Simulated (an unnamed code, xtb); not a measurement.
# Relative energy of two structures of CH8BNOSi2

Structure I: a singlet given by its coordinates. Structure II: `BN([SiH3])[SiH2]C=O`, a singlet. Both are isolated molecules in the gas phase, relaxed with r2SCAN-D4/def2-SVP; the shapes shown needn't be the lowest conformers.

I (Å):

```xyz
14

C    -2.0239    0.9366   -2.2144
B    -3.3004    1.5635   -0.2150
N    -0.9068    1.0853   -1.5066
O    -3.1736    1.1261   -1.7337
Si   -1.3233    1.5999    0.2453
Si    0.7270    0.8260   -2.1608
H    -3.9371    0.6957    0.3518
H    -3.8427    2.6524   -0.2043
H    -0.6339    0.5678    1.0888
H    -0.5259    2.8558    0.4425
H     1.4971    2.0929   -2.0425
H     1.3910   -0.2512   -1.3793
H     0.5731    0.4287   -3.5902
H    -1.9712    0.6339   -3.2744
```

Close contacts (Å): C1–N3 1.33, C1–O4 1.26, B2–O4 1.59, B2–Si5 2.03, N3–Si5 1.87, N3–Si6 1.78, C1–H14 1.10, B2–H7 1.22, B2–H8 1.22, Si5–H9 1.50, Si5–H10 1.50, Si6–H11 1.49, Si6–H12 1.49, Si6–H13 1.49.

II (Å):

```xyz
14

C     2.2698   -0.6230    0.7305
B    -1.9941   -0.5730    0.5528
N    -0.6431   -0.4232    0.1434
O     2.4456   -0.1354   -0.3685
Si   -0.2563    0.2180   -1.4843
Si    0.4892   -0.9448    1.3908
H    -2.2192   -1.0153    1.6635
H    -2.9093   -0.2725   -0.1763
H     0.4496    1.5248   -1.4014
H     0.5237   -0.7686   -2.2791
H    -1.5803    0.4249   -2.1368
H     0.3690   -2.4011    1.6945
H     0.3305   -0.1738    2.6582
H     3.1641   -0.8849    1.3691
```

Estimate which is lower in electronic energy at CCSD(T)/def2-SVP + ΔMP2/def2-TZVPP, and by roughly how much.

The CCSD(T)/def2-SVP + ΔMP2/def2-TZVPP calculation puts structure I lower, by 0.131 eV.

Level by level:

```tsv
level	geometry	E(II) − E(I) (eV)	departure from the last row (eV)	job, with rough time for the two
GFN2-xTB	GFN2-xTB	+1.271	+1.140	optimisation
HF/STO-3G	GFN2-xTB	+0.699	+0.568	single point, 0.71 s
r2SCAN-D4/def2-SVP//GFN2-xTB	GFN2-xTB	+0.485	+0.355	single point, 4.5 s
r2SCAN-D4/def2-SVP	r2SCAN-D4/def2-SVP	+0.497	+0.366	optimisation, 54 s
HF/def2-SVP	r2SCAN-D4/def2-SVP	−0.067	−0.198	part of the CCSD(T) run
MP2/def2-SVP	r2SCAN-D4/def2-SVP	+0.221	+0.090	part of the CCSD(T) run
CCSD(T)/def2-SVP	r2SCAN-D4/def2-SVP	+0.208	+0.077	single point
CCSD(T)/def2-SVP + ΔMP2/def2-TZVPP	r2SCAN-D4/def2-SVP	+0.131		single point, 76 s
```

HF/def2-SVP puts the two in the other order. The largest departure from CCSD(T)/def2-SVP + ΔMP2/def2-TZVPP is that of GFN2-xTB, 1.140 eV. The last row adds to CCSD(T) the change of the MP2 difference between the two basis sets, here −0.077 eV.

With thermal terms from frequencies at re-optimised GFN2-xTB minima (ideal gas, soft modes damped towards free rotors, one conformer each, 298.15 K, 1 atm): the zero-point term adds −0.063 eV; ΔH is +0.093 and ΔG +0.039 eV.

The correlated steps freeze 14 core orbitals. Run with the unnamed code, xtb 6.7.1; the last row on 2 threads of Intel(R) Xeon(R) Processor @ 2.70GHz on a shared host.
